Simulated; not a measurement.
Reactions of `CC[SiH2][SeH]`.

Isolated molecules relaxed with PBE0-D4/def2-TZVP; ΔE leaves out vibrations. CBS: MP2 limit from def2 TZ/QZ plus the TZ coupled-cluster correction, frozen cores. This one scheme is used for every species. Functionals use def2-TZVPP. def2 core potentials past Kr. For Ge, I, Se outer-core shells are correlated without core-valence functions, which leaves a few kJ/mol of doubt a bond. Scalar relativity is left out up to krypton. Each species was taken in one conformer, which may not be the lowest.

```json
{"reaction": "`CC[SiH2][SeH]` + NH₃ → `CC[SiH2]N` + H₂Se", "PBE0-D4 (eV)": "0.28", "HF/CBS(def2) (eV)": "0.08"}
{"reaction": "`CC[SiH2][SeH]` + HCl → `ClC[SiH2][SeH]` + CH₄", "PBE0-D4 (eV)": "0.18", "HF/CBS(def2) (eV)": "0.15"}
{"reaction": "`CC[SiH2][SeH]` + `N=C=CO` → `CCN=C=CO` + `[SiH3][SeH]`", "PBE0-D4 (eV)": "0.51", "HF/CBS(def2) (eV)": "0.37"}
{"reaction": "`CC[SiH2][SeH]` + `CBO` → `CB(O)[SeH]` + `CC[SiH3]`", "PBE0-D4 (eV)": "0.04", "HF/CBS(def2) (eV)": "0.07"}
{"reaction": "`CC[SiH2][SeH]` + `[OH][GeH]([F])[SH]` → `[OH][GeH]([SH])[SeH]` + `CC[SiH2]F`", "PBE0-D4 (eV)": "-0.60", "HF/CBS(def2) (eV)": "-0.67"}
{"reaction": "`CC[SiH2][SeH]` + CH₃SH → `SC[SiH2][SeH]` + `CC`", "PBE0-D4 (eV)": "0.01", "HF/CBS(def2) (eV)": "0.04"}
{"reaction": "`CC[SiH2][SeH]` + `[SiH3]C[SiH2]I` → `[SiH3]C[SiH2][SeH]` + `CC[SiH2]I`", "PBE0-D4 (eV)": "0.01", "HF/CBS(def2) (eV)": "0.02"}
{"reaction": "`CC[SiH2][SeH]` + `C=CF` → `C=C(F)[SeH]` + `CC[SiH3]`", "PBE0-D4 (eV)": "1.17", "HF/CBS(def2) (eV)": "1.22"}
{"reaction": "`CC[SiH2][SeH]` + `SCBCl` → `CC[SiH2]CS` + `ClB[SeH]`", "PBE0-D4 (eV)": "-0.01", "HF/CBS(def2) (eV)": "0.17"}
{"reaction": "`CC[SiH2][SeH]` + HCl → `Cl[SiH2][SeH]` + `CC`", "PBE0-D4 (eV)": "-0.97", "HF/CBS(def2) (eV)": "-1.16"}
```

(1) Give the CCSD(T)/CBS values in the same order. (Best estimate.)

Largest T1 diagnostic: 0.014, for `N=C=CO`.

Results:

(1) The program gave: 0.25, 0.19, 0.51, 0.04, -0.65, 0.01, 0.01, 1.19, -0.03, -0.98 eV.

Wall-clock times of runs on species here (2 to 15 atoms): PBE0-D4/def2-TZVPP single point (28 runs), 0.2 to 5 s each on 2 to 4 threads, plus one NVIDIA H100 GPU for one of the runs; PBE0-D4/def2-TZVP vibrational analysis (22 runs), 1.5 s to 3.1 min each on 2 to 4 threads, plus one NVIDIA H100 GPU for one of the runs. They ran on various AMD EPYC, Arm Neoverse and Intel Xeon processors (where recorded). Some hosts and some GPUs were shared with other jobs. The program was a development build.
